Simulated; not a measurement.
Results of a calculation; reference values are marked as such.
Species: Mo4+. Configuration: [Ar] 3d10 4s2 4p4 4d2 5s2 (not the ground configuration). Level of theory: scalar-relativistic Kohn-Sham, exchange-only LDA, spin-polarised, spherical densities, finite nucleus; open shells are filled with parallel spins first (spin-orbit coupling, left out, can overturn this in heavy ions); Fermi nuclear charge, rms radius 4.4091 fm (a radial shooting solver on a logarithmic mesh with Libxc functionals).

Local quantities along the radius. ELF = 1/(1 + alpha^2) is the electron localisation function; alpha = (tau - tau_W)/tau_unif compares the Pauli kinetic energy density with that of the uniform gas (summed over spins); 4 pi r^2 rho is in e/bohr; -r V(r) is the screened charge that the Kohn-Sham potential of spin up presents (atomic units). tau is taken from the large components.

r (bohr)    ELF    alpha  4 pi r^2 rho  -r V(r)
0.001816  1.000  0.02157         2.410    41.65
0.002081  1.000  0.02186         3.053    41.60
0.002403  1.000  0.02233         3.909    41.54
0.002753  0.999  0.02296         4.917    41.47
0.003179  0.999  0.02386         6.241    41.39
0.003642  0.999  0.02496         7.776    41.30
0.004173  0.999  0.02638         9.635    41.20
0.004819  0.999  0.02829         12.00    41.07
0.005521  0.999  0.03061         14.66    40.93
0.006326  0.999  0.03356         17.75    40.78
0.007306  0.999  0.03761         21.51    40.59
0.00837   0.998  0.04262         25.49    40.39
0.009589  0.998  0.04923         29.83    40.16
0.01107   0.997  0.05872         34.67    39.88
0.01269   0.995  0.07110         39.28    39.58
0.01465   0.992  0.08967         43.93    39.23
0.01679   0.987   0.1151         47.78    38.85
0.01923   0.977   0.1526         50.76    38.43
0.02221   0.956   0.2133         52.66    37.93
0.02545   0.916   0.3024         53.06    37.41
0.02916   0.838   0.4395         52.13    36.83
0.03367   0.697   0.6590         50.01    36.15
0.03858   0.529   0.9443         47.56    35.44
0.0442    0.386    1.260         45.54    34.66
0.05104   0.312    1.485         44.90    33.77
0.05848   0.320    1.456         46.43    32.84
0.06753   0.409    1.202         50.49    31.79
0.07737   0.544   0.9153         55.93    30.71
0.08864   0.672   0.6982         61.42    29.57
0.1024    0.754   0.5716         65.18    28.27
0.1173    0.771   0.5447         65.10    26.97
0.1344    0.724   0.6174         60.98    25.62
0.1552    0.583   0.8462         53.50    24.12
0.1778    0.399    1.226         46.20    22.66
0.2053    0.288    1.574         41.42    21.08
0.2352    0.318    1.466         41.34    19.56
0.2695    0.468    1.066         44.74    18.04
0.3113    0.653   0.7290         48.84    16.43
0.3566    0.753   0.5733         49.56    14.97
0.4086    0.777   0.5359         45.27    13.60
0.4718    0.724   0.6167         36.13    12.27
0.5406    0.568   0.8724         26.07    11.14
0.6193    0.335    1.409         17.75    10.13
0.7153    0.213    1.921         12.59    9.200
0.8195    0.292    1.559         10.72    8.438
0.9464    0.541   0.9202         10.07    7.725
1.084     0.686   0.6762         9.179    7.117
1.242     0.656   0.7237         7.531    6.572
1.435     0.481    1.039         5.439    6.066
1.644     0.301    1.525         3.778    5.659
1.883     0.237    1.794         2.679    5.325
2.175     0.313    1.481         1.956    5.046
2.491     0.511   0.9791         1.421    4.841
2.854     0.721   0.6218        0.9185    4.673
3.297     0.845   0.4277        0.4716    4.518
3.777     0.887   0.3575        0.1976    4.385
4.362     0.881   0.3678       0.05867    4.261
4.997     0.819   0.4704       0.01365    4.165
5.725     0.640   0.7492      0.002263    4.093
6.612     0.288    1.573     0.0002230    4.044

On this mesh the ELF has minima near r = 0.051, 0.21, 0.72, 1.9 bohr, which separate the shells, and maxima near 0.12 (0.77), 0.41 (0.78), 1.1 (0.69), 3.8 (0.89).

Timing: the calculation behind this took 0.15 s (wall time) on one thread (processor not recorded).
